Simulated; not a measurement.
All-electron atom: the chlorine ion Cl+ in [Ne] 3s2 3p4. Calculated with a radial shooting solver on a logarithmic mesh with Libxc functionals: non-relativistic Kohn-Sham, LDA (Slater exchange, VWN5 correlation), spin-polarised, spherical densities, point nucleus; open shells are filled with parallel spins first.

Local quantities along the radius. ELF = 1/(1 + alpha^2) is the electron localisation function; alpha = (tau - tau_W)/tau_unif compares the Pauli kinetic energy density with that of the uniform gas (summed over spins).

r (bohr)    ELF    alpha
0.006908  1.000  0.01256
0.007788  1.000  0.01307
0.008781  1.000  0.01368
0.009901  1.000  0.01441
0.01116   1.000  0.01527
0.01259   1.000  0.01631
0.01419   1.000  0.01756
0.016     1.000  0.01910
0.01804   1.000  0.02099
0.0205    0.999  0.02354
0.02312   0.999  0.02659
0.02607   0.999  0.03051
0.02939   0.999  0.03563
0.03314   0.998  0.04244
0.03736   0.997  0.05170
0.04212   0.996  0.06454
0.0475    0.993  0.08280
0.05355   0.988   0.1094
0.06038   0.978   0.1492
0.06808   0.958   0.2099
0.07737   0.911   0.3122
0.08724   0.823   0.4637
0.09836   0.675   0.6937
0.1109    0.492    1.017
0.125     0.338    1.400
0.141     0.253    1.717
0.159     0.237    1.794
0.1792    0.285    1.585
0.2021    0.396    1.234
0.2278    0.548   0.9080
0.259     0.695   0.6623
0.292     0.787   0.5209
0.3292    0.837   0.4410
0.3712    0.859   0.4053
0.4185    0.857   0.4092
0.4718    0.822   0.4656
0.532     0.721   0.6216
0.5998    0.501   0.9975
0.6763    0.240    1.780
0.7625    0.115    2.768
0.8597    0.112    2.820
0.9771    0.247    1.745
1.102     0.540   0.9233
1.242     0.769   0.5482
1.401     0.855   0.4115
1.579     0.875   0.3778
1.78      0.864   0.3967
2.007     0.827   0.4569
2.263     0.757   0.5669
2.552     0.638   0.7536
2.877     0.465    1.073
3.27      0.259    1.693
3.687     0.112    2.810
4.157     0.037    5.070
4.687     0.010    10.03
5.285     0.002    21.99
5.959     0.000    54.12

On this mesh the ELF has minima near r = 0.16, 0.86 bohr, which separate the shells, and maxima near 0.37 (0.86), 1.6 (0.88).

Self-consistent cycle (total energy in hartree, residual of the potential): 1: -457.815404, 2e+00; 2: -458.071329, 1e+00; 3: -458.183722, 1e-01; 4: -458.184412, 4e-02; 5: -458.184561, 2e-03; 6: -458.184562, 4e-05; 7: -458.184562, 2e-05; 8: -458.184562, 2e-06; 9: -458.184562, 6e-07; 10: -458.184562, 1e-07; 11: -458.184562, 3e-07; 12: -458.184562, 4e-09; 13: -458.184562, 9e-10.

Run time: the run behind this took 0.13 s of wall time on one thread of Arm Neoverse N1. The host was shared, so the time is rough.
